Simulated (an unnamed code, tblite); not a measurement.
Cost and result up the ladder for W(C2H4)(CO)5 (C7H4O5W) (17 atoms). Total charge 0; singlet. Geometry: r2SCAN-D4/def2-SVP.

```tsv
atom	x (Å)	y (Å)	z (Å)
W1	0.0871	0.5140	0.1354
C2	-0.2472	-1.9083	0.2131
C3	-0.3375	-1.5416	-1.1217
H4	0.6760	-2.3422	0.6083
H5	-1.1518	-2.0836	0.8030
H6	-1.3142	-1.4235	-1.6001
H7	0.5136	-1.6816	-1.7947
C8	0.4133	2.4398	0.6425
O9	0.5998	3.5412	0.9325
C10	-1.9512	0.7551	0.3434
O11	-3.0898	0.8876	0.4591
C12	2.1101	0.1830	-0.0963
O13	3.2395	-0.0039	-0.2263
C14	-0.0325	1.1703	-1.8231
O15	-0.0948	1.5590	-2.9038
C16	0.2440	0.0766	2.1515
O17	0.3355	-0.1418	3.2770
```

The unnamed code on 2 threads of AMD EPYC 7R13 on a shared host and a share (18 GiB) of an NVIDIA H100 80GB HBM3; xTB runs through tblite. Times are rough, summed over both states, and most runs start from the orbitals of an earlier one. RPA@PBE/def2-TZVP serves as the yardstick here, not as an exact answer. The other state is a triplet at its own geometry.

In the def2 sets W takes a core potential; there is no spin–orbit coupling. The xTB rows come from tblite. Correlated methods freeze 12 core orbitals; core or outer-core shells of W are correlated, in sets that lack core-valence functions. Single mean-field runs in def2-TZVP are fitted with def2-universal-jkfit.

Second-order perturbation terms are unreliable where d shells bring near-degenerate states, and here MP2/def2-TZVP lies more than 0.4 eV from the median of the functionals without such a term.

Correlated methods converge slowly with the basis (MP2 moves by -0.01 eV from def2-SVP to def2-TZVP here).

xTB has no spin-polarisation term.

```
                         level  functions  triplet − singlet (eV)  difference from RPA@PBE/def2-TZVP (eV)                                   remarks
          r2SCANh-D4/def2-TZVP        436                    2.58                                   -0.11                                         –
                 MP2/def2-TZVP        436                    3.53                                    0.83  test for broken spin undecided (singlet)
PBE-D4/def2-TZVP (with forces)        436                    2.59                                   -0.11                                         –
             RPA@PBE/def2-TZVP        436                    2.70                                    0.00  test for broken spin undecided (singlet)
                      GFN2-xTB         61                    2.66                                   -0.04                                         –
    HF/def2-TZVP (with forces)        436                    2.31                                   -0.38                                         –
                      GFN1-xTB         65                    3.15                                    0.45                                         –
             PBE0-D4/def2-TZVP        436                    2.64                                   -0.06                                         –
        CAM-B3LYP-D4/def2-TZVP        436                    2.60                                   -0.10                                         –
```

Estimate how long each takes.

PBE0-D4/def2-TZVP 13 s; HF/def2-TZVP (with forces) 13 s; MP2/def2-TZVP 13 s; PBE-D4/def2-TZVP (with forces) 16 s; r2SCANh-D4/def2-TZVP 16 s; CAM-B3LYP-D4/def2-TZVP 18 s; RPA@PBE/def2-TZVP 21 s. On shared hardware such times vary by a factor of up to 3.
